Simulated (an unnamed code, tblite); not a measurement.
Forces on SiMe(NMe2)3 (C₇H₂₁N₃Si) at its r2SCAN-D4/def2-SVP geometry. Total charge 0; singlet.

The xTB rows come from tblite.

GFN1-xTB (tblite), largest force 1.29 eV/Å:

```xyz
32
positions Å, forces eV/Å
Si    0.058    0.457   -0.231   -0.052   -0.426    0.214
C     0.267    2.126   -1.071    0.054    0.442   -0.222
H    -0.709    2.586   -1.296    0.341    0.060   -0.037
H     0.816    2.031   -2.022   -0.148    0.242    0.204
H     0.827    2.830   -0.433   -0.158   -0.018   -0.311
N    -1.095    0.599    1.069    0.548   -0.046   -0.625
C    -2.054   -0.428    1.400   -0.935   -0.644    0.584
C    -1.013    1.657    2.049   -0.212    0.751    1.019
H    -1.818   -0.939    2.359    0.005    0.240   -0.356
H    -2.080   -1.193    0.609    0.031    0.241    0.234
H    -3.077   -0.011    1.503    0.335   -0.060   -0.068
H    -0.287    2.424    1.737   -0.175   -0.265    0.000
H    -1.991    2.161    2.189    0.267   -0.200   -0.109
H    -0.694    1.288    3.048   -0.114    0.030   -0.398
N     1.591   -0.067    0.410   -0.723    0.266   -0.315
C     1.729   -0.781    1.658    0.508   -0.626    0.988
C     2.802   -0.031   -0.376    1.214   -0.131   -0.395
H     2.009   -1.847    1.511   -0.122    0.411   -0.050
H     0.781   -0.756    2.217    0.277   -0.004   -0.193
H     2.513   -0.329    2.299   -0.239   -0.073   -0.240
H     2.651    0.546   -1.302   -0.059   -0.145    0.279
H     3.635    0.444    0.180   -0.309   -0.125   -0.108
H     3.147   -1.045   -0.672   -0.209    0.322    0.164
N    -0.519   -0.710   -1.389    0.275    0.572    0.541
C    -1.638   -0.434   -2.259   -0.939   -0.108   -0.872
C    -0.090   -2.089   -1.411    0.113   -1.230   -0.322
H    -1.406   -0.683   -3.314    0.011    0.060    0.345
H    -1.910    0.632   -2.222    0.149   -0.276    0.061
H    -2.545   -1.015   -1.982    0.384    0.159   -0.020
H     0.775   -2.229   -0.745   -0.270    0.064   -0.190
H    -0.888   -2.790   -1.083    0.240    0.346   -0.092
H     0.213   -2.403   -2.431   -0.089    0.171    0.287
```

GFN2-xTB (tblite), largest force 0.98 eV/Å:

```
Si -0.107 -0.875 0.437
C 0.099 0.814 -0.409
H 0.541 -0.187 0.108
H -0.306 0.106 0.484
H -0.285 -0.335 -0.384
N 0.044 0.079 -0.014
C -0.217 -0.252 0.065
C 0.021 0.316 0.293
H 0.004 0.236 -0.335
H 0.093 0.388 0.318
H 0.401 -0.030 -0.059
H -0.299 -0.428 0.026
H 0.274 -0.267 -0.126
H -0.121 0.020 -0.396
N 0.008 0.049 -0.068
C 0.015 -0.166 0.294
C 0.362 0.014 -0.232
H -0.109 0.393 -0.051
H 0.385 0.025 -0.335
H -0.248 -0.073 -0.312
H -0.069 -0.246 0.457
H -0.361 -0.161 -0.078
H -0.209 0.315 0.174
N -0.026 0.083 -0.019
C -0.334 0.082 -0.263
C 0.112 -0.321 0.008
H 0.037 0.027 0.400
H 0.225 -0.465 0.083
H 0.389 0.147 -0.019
H -0.407 0.155 -0.266
H 0.224 0.332 -0.094
H -0.135 0.222 0.311
```

PBE-D4/def2-TZVP (unnamed code), largest force 0.26 eV/Å:

```
Si -0.027 -0.220 0.110
C 0.016 0.131 -0.065
H 0.076 -0.046 0.014
H -0.037 0.002 0.082
H -0.052 -0.060 -0.044
N 0.134 0.010 -0.227
C -0.124 -0.159 0.026
C 0.026 0.167 0.147
H 0.003 0.027 -0.046
H 0.007 0.050 0.051
H 0.058 -0.002 -0.007
H -0.038 -0.053 0.009
H 0.038 -0.036 -0.018
H -0.012 0.006 -0.052
N -0.218 0.128 -0.070
C -0.007 -0.097 0.177
C 0.180 0.009 -0.135
H -0.019 0.050 -0.007
H 0.059 -0.002 -0.041
H -0.033 -0.010 -0.047
H -0.004 -0.036 0.058
H -0.050 -0.022 -0.012
H -0.028 0.044 0.018
N 0.125 0.191 0.134
C -0.177 0.055 -0.128
C 0.076 -0.187 0.017
H 0.005 0.005 0.055
H 0.023 -0.062 0.008
H 0.049 0.024 -0.002
H -0.058 0.013 -0.040
H 0.031 0.044 -0.007
H -0.021 0.033 0.043
```

Wall time with 32 atoms in the input: PBE-D4/def2-TZVP single point in the unnamed code, 15 s on 4 threads, on Arm Neoverse V2. The hosts were shared with other jobs. The unnamed code was a development build.
